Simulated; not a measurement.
Reactions of `F[SiH2][O][GeH3]`.

Calculated with an electronic-structure code (gas phase, PBE0-D4/def2-TZVP geometries, no zero-point term in ΔE). CCSD(T)/CBS is the MP2 limit (def2-TZVPP, def2-QZVPP) plus CCSD(T) − MP2 in def2-TZVPP, frozen cores. This one scheme is used for every species. DFT in def2-TZVPP. For As, Ge outer-core shells are correlated without core-valence functions, which leaves a few kJ/mol of doubt a bond. Scalar relativity is left out up to krypton. One conformer a species, not always the lowest.

```tsv
reaction	ωB97M-V (eV)	MP2/CBS(def2) (eV)	B2PLYP (eV)	ωB97X-V (eV)	CCSD(T)/CBS(def2) (eV)
`F[SiH2][O][GeH3]` + `C[O][Al]([OH])[Cl]` → `O[SiH2][O][GeH3]` + `C[O][Al]([F])[Cl]`	0.01	-0.01	0.01	0.01	-0.01
`F[SiH2][O][GeH3]` + `C=C[SiH2]S` → `C=C[SiH2][S][GeH3]` + `O[SiH2]F`	-0.15	-0.22	-0.07	-0.11	-0.16
`F[SiH2][O][GeH3]` + `NCF` → `FCN[SiH2]F` + `[OH][GeH3]`	0.69	0.70	0.72	0.69	0.70
`F[SiH2][O][GeH3]` + `C[SiH3]` → `C[SiH2][SiH2]F` + `[OH][GeH3]`	1.49	1.54	1.51	1.43	1.47
`F[SiH2][O][GeH3]` + `O[AsH2]` → `O[AsH][GeH3]` + `O[SiH2]F`	0.04	0.03	0.07	0.09	0.05
`F[SiH2][O][GeH3]` + `CN[SiH2]Cl` → `CN([SiH2]F)[SiH2]Cl` + `[OH][GeH3]`	0.59	0.57	0.66	0.60	0.59
`F[SiH2][O][GeH3]` + `C#CCO` → `C#C[CH](O)[GeH3]` + `O[SiH2]F`	0.63	0.58	0.67	0.66	0.60
`F[SiH2][O][GeH3]` + `NBO` → `NBO[SiH2]F` + `[OH][GeH3]`	0.17	0.17	0.16	0.17	0.17
`F[SiH2][O][GeH3]` + H₂ → GeH₄ + `O[SiH2]F`	0.15	0.24	0.16	0.17	0.18
`F[SiH2][O][GeH3]` + `CC(=O)O` → `CC(=O)O[SiH2]F` + `[OH][GeH3]`	0.34	0.34	0.37	0.35	0.34
```

Largest T1 diagnostic: 0.015, for `CC(=O)O`.

Wall times of runs on species here (2 to 13 atoms): PBE0-D4/def2-TZVPP single point (24 runs), 0.05 to 7 s each on 2 to 4 threads, plus one NVIDIA H100 GPU for 2 of the runs; PBE0-D4/def2-TZVP vibrational analysis (20 runs), 0.15 s to 4.9 min each on 2 to 4 threads, plus one NVIDIA H100 GPU for one of the runs. They ran on various AMD EPYC, Arm Neoverse and Intel Xeon processors (where recorded). Some hosts and some GPUs were shared with other jobs. The program was a development build.
